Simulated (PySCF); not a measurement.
## Core levels of [WF(CO)5]-, [C5FO5W]-

Geometry (Å), atoms numbered from 1 in this order:
```xyz
12

W     0.006   -0.008    0.389
F    -0.015   -0.025    2.448
C     0.023    0.003   -1.599
O     0.032    0.007   -2.767
C     2.063    0.005    0.281
O     3.202    0.012    0.097
C    -2.048   -0.020    0.249
O    -3.185   -0.026    0.055
C    -0.003    2.050    0.313
O    -0.006    3.194    0.169
C     0.020   -2.066    0.288
O     0.028   -3.208    0.126
```

Total charge -1.

Calculated values (PySCF 2.14 with density-fitted X2C routines): core levels, PBE0/pcSseg-1 (x2c-TZVPall-2c with s functions decontracted on W), isolated molecule, Gaussian nuclear model, structure from PBE0-D3(BJ)/def2-SVP.

Spinor energies are not binding energies: they lack relaxation and carry the functional's self-interaction error, while the splittings of deep shells compare well with spectra.

Question: List the spinor energies −ε of W1 between 25 eV and 9 keV with their spin–orbit splittings (two-component X2C with spin–orbit coupling (screened-nuclear two-electron part)).

Answer: 
```tsv
shell	−ε (eV)	splitting (eV)
3s	2776.9	
3p1/2	2540.8	293.44
3p3/2	2247.4	
3d3/2	1851.4	63.49
3d5/2	1787.9	
4s	576.5	
4p1/2	478.2	68.23
4p3/2	410.0	
4d3/2	248.56	12.72
4d5/2	235.85	
4f5/2	32.51	2.20
4f7/2	30.31	
5s	77.58	
5p1/2	47.89	9.74
5p3/2	38.15
```

Timing: the PySCF run behind this (12 atoms in its input) took 15 min of wall time on one thread of Arm Neoverse V2, with a peak memory of 2.4 GiB. The host was shared, so the time is rough.
